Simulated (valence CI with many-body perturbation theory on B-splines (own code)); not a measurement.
# From CI to CI+MBPT in No⁵³⁺

Computed by configuration interaction combined with many-body perturbation theory (CI+MBPT): three valence electrons over a frozen Dirac-Fock core [Kr] 4d10, a basis of 8 s, 8 p, 9 d, 9 f, 6 g, 3 h, 2 i functions for each j, with the one-electron correlation potential Σ1 (screened to all orders), the two-electron term Σ2, the three-electron term Σ3, Breit, model QED; selected single and double excitations, second order for the rest (own B-spline code, finite nucleus).

No measured spectrum was set against this ion. As an estimate, large intervals hold to a few tenths of a per cent, small ones and those within an open d or f shell to about a per cent. Core correlation moves these levels by up to 8700 cm⁻¹, and in measured spectra 5 to 20 % of such shifts remained as error; rates that hang on mixing are uncertain with them. Only levels of the ground parity were solved; by the run's estimate the other parity begins above the list, which can be wrong where configurations are misplaced.

Each rung adds one term. CI alone is the Dirac-Coulomb CI over the frozen core; QED comes last and gives the full result, which names the levels. Energies are above (4f5/2^3) J=9/2 on the same rung, in cm⁻¹.

Levels are named by their leading jj configuration (3d3/2^4 stands for four electrons in 3d with j = 3/2), which in mixed levels can hold well under half, so a name can repeat and another be missing. Letters in brackets count levels of one name in rising energy.

```
                     Level  CI alone    + Σ1    + Σ2    + Σ3  + Breit    Full
           (4f5/2^3) J=3/2     70260   70348   65482   66138    69561   69569
           (4f5/2^3) J=5/2    116019  116191  110824  111126   114757  114788
(4f5/2^2 4f7/2) J=11/2 [a]    199590  201055  203251  203392   196488  197250
 (4f5/2^2 4f7/2) J=9/2 [a]    236272  237759  238490  238290   232410  233161
    (4f5/2^2 4f7/2) J=13/2    265393  266985  267587  267748   257489  258284
 (4f5/2^2 4f7/2) J=5/2 [a]    262488  264026  262194  262404   259197  259962
 (4f5/2^2 4f7/2) J=3/2 [a]    263507  265050  263198  264349   261799  262566
 (4f5/2^2 4f7/2) J=7/2 [a]    266998  268543  267877  267641   262649  263415
    (4f5/2^2 4f7/2) J=15/2    301745  303370  302111  302310   289919  290710
 (4f5/2^2 4f7/2) J=7/2 [b]    299148  300765  297587  297812   294676  295465
     (4f5/2^2 4f7/2) J=1/2    320056  321668  316550  317735   314936  315706
 (4f5/2^2 4f7/2) J=5/2 [b]    319838  321427  316180  316902   315003  315761
 (4f5/2^2 4f7/2) J=3/2 [b]    321114  322713  317545  318456   315984  316748
(4f5/2^2 4f7/2) J=11/2 [b]    327305  328936  324960  325862   317930  318710
 (4f5/2^2 4f7/2) J=9/2 [b]    353508  355262  349862  350127   343455  344286
(4f5/2 4f7/2^2) J=13/2 [a]    429004  431920  435281  435427   421515  423012
 (4f5/2^2 4f7/2) J=7/2 [c]    455167  457291  449813  450399   446163  447131
 (4f5/2 4f7/2^2) J=9/2 [a]    464781  467770  469439  469186   457601  459118
    (4f5/2 4f7/2^2) J=15/2    478766  481807  483404  483679   466481  468022
(4f5/2 4f7/2^2) J=11/2 [a]    477231  480235  482193  481741   468534  470052
 (4f5/2 4f7/2^2) J=7/2 [a]    478510  481411  481276  480973   471324  472800
 (4f5/2 4f7/2^2) J=3/2 [a]    484505  487524  487655  488740   480154  481675
 (4f5/2 4f7/2^2) J=5/2 [a]    507448  510511  510411  510939   501184  502718
 (4f5/2 4f7/2^2) J=9/2 [b]    512400  515421  513152  513576   503459  504967
     (4f5/2 4f7/2^2) J=1/2    525240  528318  526142  527750   519117  520648
(4f5/2 4f7/2^2) J=11/2 [b]    531441  534560  533390  533803   519851  521403
(4f5/2 4f7/2^2) J=13/2 [b]    538171  541257  540296  541418   525568  527097
    (4f5/2 4f7/2^2) J=17/2    551863  554974  553253  553661   533809  535344
 (4f5/2 4f7/2^2) J=3/2 [b]    548298  551413  547045  547952   539316  540853
 (4f5/2 4f7/2^2) J=5/2 [b]    560078  563187  559725  559837   551990  553514
 (4f5/2 4f7/2^2) J=7/2 [b]    585207  588169  580555  581039   573474  574901
```

How does the ionisation energy move along the ladder, and which term matters most?

CI alone 3014.5, + Σ1 3018.6, + Σ2 3026.3, + Σ3 3026.4, + Breit 3025.0, + QED 3025.3 eV. The largest step is Σ2, 7.7 eV. NIST lists 2950 ± 150 eV (theoretical).

The calculation behind this needed 94 s (wall time) on one thread of Arm Neoverse V1. The host was shared with other jobs, which can slow a run.
